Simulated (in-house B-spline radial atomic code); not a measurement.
## Ionising Rf with different functionals

Computed with a radial B-spline atomic code at the basis-set limit: four-component Dirac-Coulomb Hamiltonian, Fermi nucleus of rms radius 5.95324 fm, spin-restricted, spherical fractional occupations for the functionals, and exact exchange of hybrids averaged over the configuration. The ionisation energy is the difference of two self-consistent energies, [Rn] 5f14 6d2 7s2 → [Rn] 5f14 6d1 7s2, without Breit or QED terms; ε is the level of the shell that loses the electron (mean over j). The electron is taken from both j subshells in proportion to 2j + 1, so the result is a j average, not the step between ground levels.

| method | rung | ΔSCF (eV) | -ε(6d) (eV) |
| --- | --- | --- | --- |
| BHandHLYP | global hybrid | 5.38 | 3.99 |
| B97-1 | global hybrid | 5.49 | 2.90 |
| wB97X | range-separated hybrid | 5.35 | 5.16 |
| LC-wPBE | range-separated hybrid | 5.33 | 5.35 |

**Question.** Among the functionals, which spreads more, the ΔSCF values or the orbital energies?

**Answer.** The orbital energies: ΔSCF values span about 0.16 eV and the orbital energies 2.45 eV; here energy differences depend much less on the functional than eigenvalues do.

**Question.** How do they compare with the NIST value?

**Answer.** NIST lists 6.02 eV ± 0.04 (tabulated theory, ground level to ground level). Errors run from -0.69 to -0.53 eV. The correlated functionals all miss on the same side by more than they spread, so the cause is common to them (Breit-QED terms, spin polarisation, the choice among j levels, multiplet and fine-structure energies, or a listed next ion that isn't the cheapest removal here) and closeness doesn't rank the functionals.

Time and hardware: 4 timed runs behind this needed 6.7 to 40 s of wall time each, on one thread (processor not recorded).
